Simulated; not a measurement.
One change: `CC(F)(Cl)I` becomes `C#CC(C)(F)Cl`.

PBE0-D4/def2-TZVP geometries, multiplicity 1.

Elements past krypton have def2 core potentials.  Spin–orbit coupling is left out; it splits and shifts lone-pair levels of the heavy atoms by tenths of an eV.

| property | `CC(F)(Cl)I` |
| --- | --- |
| HOMO–LUMO gap (B3LYP/def2-TZVPP) / eV | 5.49 |
| LUMO energy (PBE/def2-TZVPP) / eV | -2.55 |
| HOMO–LUMO gap (PBE/def2-TZVPP) / eV | 3.91 |
| LUMO energy (ωB97M-V/def2-TZVPP) / eV | 0.35 |
| size of the dipole moment (ωB97M-V/def2-TZVPP) / D | 1.83 |
| HOMO energy (PBE/def2-TZVPP) / eV | -6.46 |

(1) What does the change do to each property? (Estimate.)

Results:

(1) The calculation gave: 
```csv
property,`C#CC(C)(F)Cl`,shift
HOMO–LUMO gap (B3LYP/def2-TZVPP) / eV,7.48,1.99
LUMO energy (PBE/def2-TZVPP) / eV,-1.48,1.07
HOMO–LUMO gap (PBE/def2-TZVPP) / eV,5.64,1.73
LUMO energy (ωB97M-V/def2-TZVPP) / eV,1.73,1.38
size of the dipole moment (ωB97M-V/def2-TZVPP) / D,2.24,0.41
HOMO energy (PBE/def2-TZVPP) / eV,-7.12,-0.66
```

With PBE0 the HOMO falls by 0.77 eV and the LUMO rises by 1.23 eV, so the gap widens by about 2.00 eV. PBE moves the HOMO by -0.66 eV and ωB97M-V by -0.84 eV. Dipoles are sizes alone; their direction can turn.

B3LYP here is the variant with VWN-RPA as its local correlation; programs differ in this.

Positive LUMOs are unbound, so they and the gaps depend on the basis.

Wall-clock times of runs on species here (8 to 10 atoms): PBE0-D4/def2-TZVPP single point (2 runs), 2.9 to 3.5 s each; B97M-V/def2-TZVPP single point, 9.5 s; wB97M-V/def2-TZVPP single point (2 runs), 11 to 13 s each; PBE0-D4/def2-TZVP relaxation (2 runs), 32 to 34 s each; PBE0-D4/def2-TZVP vibrational analysis, 2.4 min. They ran on 4 threads of Arm Neoverse V1 (where recorded). Some hosts were shared, so the times are rough. The program was a development build.
